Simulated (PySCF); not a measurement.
(3E)-2-fluoropenta-1,3-diene (C₅H₇F), SMILES C=C(F)/C=C/C.

Geometry: PBE0-D3(BJ)/def2-SVP. Other conformers were not sampled.

Two levels are set side by side: TDDFT-PBE/def2-SVPD (PySCF) and TDDFT-B3LYP/def2-SVPD (PySCF). Vertical, same geometry. The lowest singlet is HOMO→LUMO 95 % with PBE and HOMO→LUMO 99 % with the other functional; states are paired by order. Differences are taken from unrounded values.

```tsv
quantity	TDDFT-B3LYP	TDDFT-PBE	TDDFT-PBE minus TDDFT-B3LYP
lowest singlet excitation (eV)	5.58	5.35	-0.23
lowest triplet excitation (TDA) (eV)	3.16	3.14	-0.02
first bright state (f over 0.05) (eV)	5.58	5.35	-0.23
its oscillator strength	0.75	0.63	-0.12
```

A lower first singlet is the usual sign of a functional without exact exchange. Differences between two approximate levels are no errors against the true value.

Rough cost on one machine, each run with all the roots and properties that it gave: TDDFT-B3LYP against TDDFT-PBE about 3 times.
